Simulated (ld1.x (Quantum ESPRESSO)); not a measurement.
PW91 PAW dataset for tellurium, scalar-relativistic all-electron reference.

ld1.x (Quantum ESPRESSO) 7.5 input, shortened:

```
&input
   title='Te', zed=52., rel=1, dft='PW91', iswitch=3,
   config='[Kr] 4d10 5s2 5p4 5d-2'
 /
 &inputp
   pseudotype=3, lpaw=.true., tm=.true., lloc=2,
   nlcc=.true., new_core_ps=.true., rcore=1.20,
   which_augfun='PSQ', rmatch_augfun=1.25
 /
5
5S  1  0   2.00   0.00  1.40  1.60  0.0
5S  1  0   0.00   0.95  1.40  1.60  0.0
5P  2  1   4.00   0.00  1.60  1.75  0.0
5P  2  1   0.00   1.40  1.60  1.75  0.0
5D  3  2  -2.00   0.45  1.65  1.65  0.0
 &test
   configts(1)='5s2 5p4'
 /
```

All-electron outer shells of the reference configuration (PW91, scalar-relativistic, ld1.x):

| shell | level (eV) | outermost node (bohr) | outermost maximum (bohr) |
| --- | --- | --- | --- |
| 4p | -114.44 | 0.38 | 0.74 |
| 4d | -41.69 | 0.36 | 0.81 |
| 5s | -15.18 | 0.91 | 1.80 |
| 5p | -6.00 | 1.00 | 2.17 |

(1) Does this generation succeed?

Answers

(1) No. ld1.x (Quantum ESPRESSO) 7.5 stopped with "new_paw_hamiltonian: negative rho": the spherical valence density built from the smooth waves and the augmentation charge turned negative at some radius.

The run behind this lasted 0.19 s of wall time on one thread (processor not recorded).
